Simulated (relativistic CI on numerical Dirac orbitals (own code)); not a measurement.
# Forbidden transitions in Ac73+

These numbers are calculated, not measured: Dirac-Coulomb-Breit CI, KLI orbitals optimised for each configuration, model QED, unscaled Slater integrals (own radial code, finite nucleus).

Configurations in the expansion (outside the closed core [Ne]): 3s2 3p4, 3s2 3p3 3d, 3s 3p5, 3p6, 3s 3p4 3d, 3s 3p3 3d2, 3p5 3d, 3s2 3p2 3d 4p, 3s2 3p3 4s, 3s 3p3 3d 4s, 3p5 4s, 3s2 3p3 4p, 3p5 4p, 3s2 3p3 4d, 3s2 3p3 4f, 3s 3p4 4s, 3p4 3d 4p, 3s 3p4 4p, 3s 3p4 4d, 3s 3p4 4f, 3s2 3p3 5s, 3s2 3p2 4s 4p, 3s2 3p3 5p, 3s2 3p3 5d, 3s2 3p3 5f, 3s2 3p3 5g, 3s 3p3 4s2, 3s 3p4 5s, 3s2 3p2 3d2, 3s2 3p 3d3, 3s 3p2 3d3, 3s2 3p 3d2 4s, 3s2 3p 3d2 4p, 3s2 3p 3d2 4d, 3p4 3d2, 3p3 3d3, 3p3 3d2 4s, 3p3 3d2 4p, 3p3 3d2 4d, 3s2 3p2 3d 4s, 3s 3p2 3d2 4s, 3s2 3p 3d 4s2, 3s2 3p 3d 4s 4p, 3s2 3p 3d 4s 4d, 3p4 3d 4s, 3p3 3d 4s2, 3p3 3d 4s 4p, 3p3 3d 4s 4d, 3s2 3p2 4s2, 3s 3p2 3d 4s2, 3s2 3p 4s2 4p, 3s2 3p 4s2 4d, 3s2 3p2 4p2, 3s2 3p 3d 4p2, 3s 3p2 3d 4p2, 3s2 3p 4s 4p2, 3s2 3p 4p3, 3s2 3p 4p2 4d, 3s 3p3 4s 4p, 3s 3p2 3d 4s 4p, 3s 3p2 4s2 4p, 3s 3p2 4s 4p2, 3s 3p2 4s 4p 4d. Double excitations out of closed p, d and f shells are left out; levels of such configurations are missing from the list, as are those of other unlisted configurations, and high levels can miss mixing partners. These lack a partner that the ground configuration has and come out too high: 3s2 3p3 4f, 3s 3p4 4p, 3s 3p4 4d, 3s 3p4 4f, 3s2 3p3 5s.

```
λ vac (Å)                  Lower                   Upper  Type   A (s⁻¹)  E lower (eV)  E upper (eV)
   13.650  3s2 3p3 3d 5D°_4 [34]  3s2 3p3 3d 3D°_3 [226]    M1  2.39e+09       1337.24       2245.56
   13.805   3s2 3p3 3d 3F°_4 [7]   3s2 3p3 3d 1F°_3 [41]    M1  2.51e+09        491.43       1389.55
   13.873  3s2 3p3 3d 3D°_3 [35]  3s2 3p3 3d 3D°_2 [222]    M1  4.17e+09       1337.51       2231.19
   13.992  3s2 3p3 3d 5D°_4 [34]  3s2 3p3 3d 3F°_4 [218]    M1  4.05e+09       1337.24       2223.38
   13.996      3s2 3p4 3P_1 [17]      3s2 3p4 3P_0 [112]    M1  1.20e+10        864.14       1749.98
   14.160       3s2 3p4 3P_2 [1]       3s2 3p4 1D_2 [18]    M1  2.91e+09          0.00        875.58
   14.333   3s2 3p3 3d 3F°_4 [7]   3s2 3p3 3d 3G°_5 [37]    M1  9.38e+08        491.43       1356.47
   14.348       3s2 3p4 3P_2 [1]       3s2 3p4 3P_1 [17]    M1  4.80e+09          0.00        864.14
   14.390   3s2 3p3 3d 3F°_4 [7]   3s2 3p3 3d 3F°_4 [36]    M1  6.30e+08        491.43       1353.04
   14.451   3s2 3p3 3d 3F°_3 [5]   3s2 3p3 3d 3G°_4 [28]    M1  9.16e+08        309.89       1167.86
   14.571   3s2 3p3 3d 3D°_2 [3]   3s2 3p3 3d 3F°_2 [24]    M1  2.94e+09        298.28       1149.20
   14.654   3s2 3p3 3d 3F°_4 [7]   3s2 3p3 3d 3D°_3 [35]    M1  1.30e+09        491.43       1337.51
   14.659   3s2 3p3 3d 3F°_4 [7]   3s2 3p3 3d 5D°_4 [34]    M1  3.76e+09        491.43       1337.24
   14.735   3s2 3p3 3d 3D°_1 [4]   3s2 3p3 3d 5D°_0 [25]    M1  5.44e+09        309.88       1151.31
   14.744  3s2 3p3 3d 3D°_1 [10]   3s2 3p3 3d 3D°_2 [40]    M1  3.02e+09        540.31       1381.21
   14.772   3s2 3p3 3d 3D°_1 [4]   3s2 3p3 3d 3F°_2 [24]    M1  7.65e+08        309.88       1149.20
   14.784       3s2 3p4 1S_0 [2]       3s2 3p4 3P_1 [17]    M1  1.79e+09         25.53        864.14
   14.846   3s2 3p3 3d 3D°_2 [8]   3s2 3p3 3d 3D°_3 [35]    M1  2.70e+09        502.35       1337.51
   15.197  3s2 3p2 3d2 1G_4 [15]   3s2 3p2 3d2 3H_5 [76]    M1  1.04e+09        830.21       1646.05
   15.264   3s2 3p3 3d 3D°_3 [9]   3s2 3p3 3d 5D°_4 [34]    M1  1.65e+09        524.95       1337.24
```

Terms are leading LS components. Brackets give the number of a level in order of energy, since labels repeat. The list gives strong lines, with weight on those to low levels, among the lowest 400 of 10362 levels, so that lines to higher ones, which can be the strongest, are missing. Levels whose partners in the same complex of configurations lie outside the list can be far off, and so can their lines. Rates are taken at the computed energies, electric ones in the length gauge.

At this charge energies of transitions that change n are usually good to better than 1 %, and those within a shell (Δn = 0) to a few per cent.

LS names give the leading component of a level, which can be under half, so a name can repeat, a term be missing and a line seem to break the LS rules.

Timing: the run behind this took 14 s of wall time on one thread of Intel Xeon Platinum 8488C (Sapphire Rapids). The host was shared with other jobs.
